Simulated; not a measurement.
The gradient vanishes at this geometry of Si8 (point group C2h).

```xyz
8

Si     0.0000     1.0352    -4.7164
Si     0.0000    -1.2368    -4.9088
Si     0.0000    -0.5246    -2.8330
Si     0.0000    -0.9090    -0.6162
Si     0.0000     0.9090     0.6162
Si     0.0000     0.5246     2.8330
Si     0.0000     1.2368     4.9088
Si     0.0000    -1.0352     4.7164
```
Charge 0, spin multiplicity 1.

### Question
Is this stationary point a minimum or a saddle point for B3LYP (VWN5)/def2-SVP, restricted? Give the evidence from the Hessian.

### Answer
First-order saddle, 97i cm⁻¹ (smaller imaginary values count as noise). Vibrational wavenumbers (cm⁻¹): 97i, 13i, 5, 29, 39, 51 (the lowest ones). The lowest imaginary mode moves mainly Si4, Si5. Stepping along it and relaxing lowers the energy by 70.4 kcal/mol: the atoms rearrange to a network that is three-dimensional, 11 bonds (2 Si with 2 neighbours, 6 Si with 3 neighbours), and the point group is then C2h (minimum). Another start of this set ends 21.0 kcal/mol lower than the final point (three-dimensional, 16 bonds (2 Si with 3 neighbours, 4 Si with 4 neighbours, 2 Si with 5 neighbours); C2). The multiplicity was held at 1; other spin states were not compared, and one may lie lower.
